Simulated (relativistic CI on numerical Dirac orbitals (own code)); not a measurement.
Th LXX: sensitivity of the levels to the model

Base calculation: Dirac-Coulomb-Breit CI, orbitals from a KLI potential per configuration, model QED, unscaled Slater integrals.

Configurations in the expansion (outside the closed core [Ne]): 3s2.3p6.3d3, 3s2.3p5.3d4, 3s.3p6.3d4, 3s2.3p6.3d2.4s, 3s2.3p6.3d2.4p, 3s2.3p6.3d2.4d, 3s2.3p5.3d3.4s, 3s2.3p6.3d2.4f, 3s2.3p5.3d3.4p, 3s.3p6.3d3.4s, 3s2.3p6.3d.4s.4p, 3p6.3d4.4p, 3s2.3p6.3d2.5s, 3s.3p6.3d3.4p, 3s2.3p6.3d2.5p, 3s2.3p6.3d.4p.4d, 3s2.3p6.3d2.5d, 3s2.3p6.3d2.5f, 3s2.3p6.3d2.5g, 3s2.3p6.3d2.6s, 3s.3p6.3d2.4s.4p, 3p6.3d5, 3p5.3d6, 3p5.3d5.4s, 3s2.3p6.3d.4s2, 3s2.3p6.4s2.4p, 3s2.3p6.4s2.4d, 3p6.3d4.4s, 3p5.3d4.4s2, 3s2.3p6.3d.4s.4d, 3s2.3p6.4s.4p.4d, 3s2.3p6.4s.4d2, 3s2.3p5.3d.4s2.4d, 3s2.3p6.3d.4p2, 3s2.3p6.4s.4p2, 3s2.3p6.4p3, 3s2.3p6.4p2.4d, 3s2.3p5.3d.4s.4p2, 3s2.3p6.3d.4d2, 3s2.3p6.4p.4d2, 3s2.3p6.4d3, 3s2.3p5.3d.4s.4d2, 3s.3p6.3d2.4s2, 3s.3p6.3d.4s2.4p, 3s.3p6.3d.4s2.4d. Double excitations out of closed p, d and f shells are left out; levels of such configurations are missing from the list, as are those of other unlisted configurations, and high levels can miss mixing partners. These lack a partner that the ground configuration has and come out too high: 3s2.3p5.3d3.4p.

Variants: (1) P86 correlation estimate; (2) QED terms removed. Shifts of the energy above 3s2.3p6.3d3 2D_3/2, in eV, for the lowest level and the first level of each name with at least 55 % of one term (blank where a level changes its place among those of its configuration and J or its character, or is not in the variant):

| Level | Base | Δ(1) | Δ(2) |
| --- | --- | --- | --- |
| 3s2.3p6.3d3 2D_3/2 | 0.000 | 0.000 | 0.000 |
| 3s2.3p6.3d3 4F_5/2 | 174.117 | 0.000 | -0.437 |
| 3s2.3p6.3d3 4P_1/2 | 189.226 | 0.000 | -0.434 |
| 3s2.3p6.3d3 4F_7/2 | 359.051 | 0.000 | -0.873 |
| 3s2.3p6.3d3 2H_11/2 | 376.482 | 0.000 | -0.875 |
| 3s2.3p6.3d3 2P_1/2 | 376.990 | 0.000 | -0.871 |
| 3s2.3p6.3d3 2F_7/2 | 389.692 | 0.000 | -0.870 |
| 3s2.3p5.3d4 2K°_15/2 | 735.165 | +0.467 | +1.143 |
| 3s2.3p5.3d4 2I°_13/2 | 748.369 | +0.467 | +1.142 |

At this charge energies of transitions that change n are usually good to better than 1 %, and those within a shell (Δn = 0) to a few per cent.

Ionisation energy from the two ground configurations alone: base 8353.36 eV; P86 correlation estimate 8355.39 eV. The NIST ASD value (theoretical) is 8350 eV.

LS names give the leading component of a level, which can be under half, so a name can repeat, a term be missing and a line seem to break the LS rules.

Run times: 3 timed runs behind this took 4.2 to 6.3 s of wall time each, on one thread of AMD EPYC 7R43 (Zen 3). The hosts were shared with other jobs.
